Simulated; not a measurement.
Relative stability

The two ends of one reaction step of CH6AlFSe, singlet (PBE0-D4/def2-TZVP).

A:

```
10
angstrom
Al 0.2249 0.3421 0.7585
H -0.6749 1.5935 1.1520
C 1.4681 0.3697 -0.7452
F 0.5369 -0.7252 2.0096
H -2.5372 -0.2614 -0.8547
Se -1.7184 -1.2935 -0.2046
H 1.0144 0.8083 -1.6400
H 1.8291 -0.6294 -1.0054
H 2.3479 0.9779 -0.5091
H -2.4909 -1.1821 1.0390
```

B:

```xyz
10
angstrom
Al -0.0091 -0.4875 0.3581
H -0.9576 1.7501 0.7514
C 1.3869 0.2460 -0.7615
F 0.1011 -0.4331 2.0076
H -1.4749 1.4367 0.3027
Se -1.7670 -1.7225 -0.5169
H 0.9987 0.5473 -1.7380
H 2.1705 -0.4972 -0.9374
H 1.8586 1.1149 -0.2956
H -2.3073 -1.9545 0.8296
```

Basis: def2-TZVPP; cores frozen in the correlated methods. Filled d shells of the heavier atoms are correlated. The def2 sets are not built for correlating such inner shells, so the correlated values are less sure here. B3LYP uses VWN-RPA correlation.

Which structure is lower at CCSD(T), and by how much? (Judge from chemistry; the value comes from the calculation.)

Computed: B, by 14.47 kcal/mol (electronic energy, against the other). By their contacts, A is CH₆AlFSe ([CH3][AlH]([F])[SeH2]) and B is a complex of CH₄AlFSe ([CH3][Al]([F])[SeH]) + H₂.

All methods give the same order:

```json
{"method": "SPW92", "E(B) − E(A) (kcal/mol)": "-13.12"}
{"method": "PBE-D4", "E(B) − E(A) (kcal/mol)": "-14.90"}
{"method": "BLYP-D4", "E(B) − E(A) (kcal/mol)": "-14.72"}
{"method": "r2SCAN-D4", "E(B) − E(A) (kcal/mol)": "-15.66"}
{"method": "B97M-V", "E(B) − E(A) (kcal/mol)": "-11.42"}
{"method": "PBE0-D4", "E(B) − E(A) (kcal/mol)": "-14.74"}
{"method": "B3LYP-D4", "E(B) − E(A) (kcal/mol)": "-14.54"}
{"method": "r2SCAN0-D4", "E(B) − E(A) (kcal/mol)": "-15.52"}
{"method": "BHLYP-D4", "E(B) − E(A) (kcal/mol)": "-14.25"}
{"method": "CAM-B3LYP-D4", "E(B) − E(A) (kcal/mol)": "-13.62"}
{"method": "wB97X-V", "E(B) − E(A) (kcal/mol)": "-13.88"}
{"method": "wB97M-V", "E(B) − E(A) (kcal/mol)": "-14.84"}
{"method": "B2PLYP", "E(B) − E(A) (kcal/mol)": "-15.21"}
{"method": "PBE-QIDH", "E(B) − E(A) (kcal/mol)": "-15.29"}
{"method": "RPA on PBE", "E(B) − E(A) (kcal/mol)": "-12.76"}
{"method": "HF", "E(B) − E(A) (kcal/mol)": "-14.13"}
{"method": "MP2", "E(B) − E(A) (kcal/mol)": "-16.42"}
{"method": "CCSD", "E(B) − E(A) (kcal/mol)": "-14.00"}
{"method": "CCSD(T)", "E(B) − E(A) (kcal/mol)": "-14.47"}
```

No T1 diagnostic of these runs exceeds 0.010.

Labels in which every atom is bracketed show which atoms are joined, not bond orders.

For scale, one of the runs: CCSD(T)/def2-TZVPP, 236 basis functions, launched by `dft run in.yaml --threads 8 --pin off --events-out ev --progress --plain --max-ram 19148MiB`. Time: 22 s of wall clock on 8 CPU threads of an Intel Xeon 6975P-C; the host was shared. Peak host memory: 4.7 GiB.
